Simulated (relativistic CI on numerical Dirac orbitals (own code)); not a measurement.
## What each ingredient does to the levels of At LXXXII

Base calculation: Dirac-Coulomb-Breit CI, orbitals from a KLI potential per configuration, a model potential for QED, unscaled Slater integrals.

CI space (outside the closed core 1s2): 2s2, 2s 2p, 2p2, 2p 3s, 2p 3p, 2s 3s, 2s 3p, 2s 3d, 2s 4s, 2s 4p, 2s 4d, 2s 4f, 2s 5s, 2s 5p, 3s2, 2s 5d, 2s 5f, 2s 5g, 3s 3p, 3p2. Levels of other configurations are missing.

The lowest level and the first level of each name with at least 55 % of one term (blank where a level has no safe partner in the second run):

```tsv
Level	Base (eV)	Shift (eV)
2s2 1S_0	0.0	0.0
2s 2p 3P°_0	224.9	+0.2
2s 2p 3P°_1	263.4	+0.2
2p2 3P_0	621.0	+0.8
2s 2p 3P°_2	3042.3	+0.2
2s 2p 1P°_1	3151.8	+0.2
2p2 3P_1	3384.5	+0.6
2p2 1D_2	3402.1	+0.6
2p2 3P_2	6219.1	+0.5
2p2 1S_0	6301.7	+0.5
2s 3s 3S_1	15254.4	-0.5
2s 3s 1S_0	15298.4	-0.3
2s 3p 3P°_1	15356.0	-0.3
2s 3p 3P°_0	15357.1	-0.3
```

At this charge energies of transitions that change n are usually good to better than 1 %, and those within a shell (Δn = 0) to a few per cent.

Q: One thing was changed in a second run, which moved the levels as shown. Which?
A. Breit term removed
B. non-relativistic limit
C. QED terms removed
D. configuration mixing switched off
E. one mean potential for all configurations

A: E. One mean potential for all configurations. One potential for all configurations removes the relaxation of the orbitals, which moves whole configurations and changes the integrals a little.

LS names give the leading component of a level, which can be under half, so a name can repeat, a term be missing and a line seem to break the LS rules.

Of two timed runs behind this, the shorter took 0.67 s of wall time and the longer 0.9 s, on one thread (processor not recorded).
